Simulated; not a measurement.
Pa+, configuration [Rn] 5f2 7s1 7p1 (not the ground configuration). All-electron calculation, Dirac Kohn-Sham, exchange-only PBE, spin-unpolarised, spherical densities, finite nucleus; open shells fill j = l - 1/2 first; Fermi nuclear charge, rms radius 5.6995 fm. Program: a radial shooting solver on a logarithmic mesh with Libxc functionals.

X-ray form factor f0, the Fourier transform of the density (f0(0) = 90):

sin(theta)/lambda (1/angstrom),f0 (electrons)
0.05,88.404
0.1,84.740
0.15,80.490
0.2,76.163
0.25,71.911
0.3,67.875
0.4,60.754
0.5,54.805
0.6,49.696
0.8,41.331
1,34.938
1.25,28.770
1.5,23.908
2,17.445

Run time: the run behind this needed 0.28 s of wall time on one thread (processor not recorded).
